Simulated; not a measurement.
Excited configurations of Fm I: one electron is placed in a higher orbital outside [Rn] 5f12 7s1. The ground configuration is [Rn] 5f12 7s2. Calculated with a radial shooting solver on a logarithmic mesh with Libxc functionals: scalar-relativistic Kohn-Sham, PBEsol, spin-unpolarised, spherical densities, point nucleus. Excitation = E - E(ground); binding = E(ion) - E, where the ion is the core of charge +1; n* = 1/sqrt(2 binding) in atomic units, and the quantum defect is n - n*.

outer orbital,excitation (eV),binding (eV),n*,quantum defect,eigenvalue (eV),<r> (bohr)
6d,3.552,3.203,2.061,3.939,-0.705,4.322
6f,5.845,0.910,3.866,2.134,-0.426,17.23
7p,3.430,3.325,2.023,4.977,-1.654,5.828
7d,5.350,1.406,3.111,3.889,-0.704,12.28
7f,6.124,0.631,4.643,2.357,-0.361,29.19

The Delta-SCF ionisation energy is 6.755 eV (NIST Atomic Spectra Database: 6.5 eV, semi-empirical). Self-interaction in the functional shifts the binding energies and quantum defects, so they are the method's values and not measured ones. Spin polarisation and multiplet splitting are left out, so open shells lie too high by an amount that depends on their filling. Spin-orbit splitting is averaged out at the scalar-relativistic level.

Beside tabulated values, note that spin-unpolarised runs miss the spin-polarisation part of the exchange energy of open shells, and scalar-relativistic runs lack spin-orbit coupling.

Time and hardware: 7 timed runs behind this took 0.23 to 0.29 s of wall time each (median 0.24 s), on one thread (processor not recorded).
